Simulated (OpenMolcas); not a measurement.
Mn3+ (d4) in a complex was computed by CASSCF with the d shell active (OpenMolcas, ANO-RCC-VTZP on the metal). Its lowest spin-free states, and all those of the highest spin:

| 2S+1 | Degeneracy | E (cm-1) |
| --- | --- | --- |
| 3 | 1 | 0.0 |
| 5 | 1 | 1637 |
| 5 | 1 | 2580 |
| 3 | 2 | 8507 |
| 1 | 1 | 11574 |
| 1 | 1 | 13039 |
| 3 | 2 | 17086 |
| 1 | 1 | 18457 |
| 1 | 2 | 19310 |
| 5 | 2 | 20404 |
| 3 | 1 | 22052 |
| 3 | 1 | 22836 |
| 5 | 1 | 28996 |

Q: Is the site octahedral, tetrahedral or cube-like, axial, or of lower symmetry?

A: The states with 2S+1 = 5 have orbital degeneracies 1, 1, 2, 1. There are pairs but no triples, so the site is axial: not cubic, but with a proper or improper axis of order three or more. The run had Mn3+ with 6 ligands (cyanide (C-bound), oxide on the axis) in tetragonal octahedral coordination (D4h) at 1.96 Å. A charge of +0.833 e stands 2.8 Å behind each ligand. Ligand basis ANO-RCC-VDZP.

Without dynamic correlation the repulsion within the d shell is too large (B by tens of per cent), so at a given field states of lower spin stand too high. The least metal-like active orbital is 81 % on the metal (Löwdin) and no ligand orbital is active, so the numbers are rough. Ligand-to-metal charge-transfer states are missing. With cyanide B can be far above the real value. With no ligand orbital active B as a rule stays too high, so bands that hang on it stand too high and its fall with covalency is understated. No π* orbital is active, which lowers the field, and the bond length is a model value, so 10Dq can be off either way by tens of per cent, and charge-transfer states below the high d-d states are missing. No measured value stands beside these numbers; the geometry is a model, was not optimised and need not be the one that this ion takes.

Cost: the OpenMolcas run behind this (11 atoms in its input) took 1.7 min of wall time on one thread of Arm Neoverse V1. Launch command: `OMP_NUM_THREADS=1 MOLCAS_MEM=2457 MOLCAS_PROJECT=a pymolcas a.inp > a.log`. The host was shared, so the time is rough.
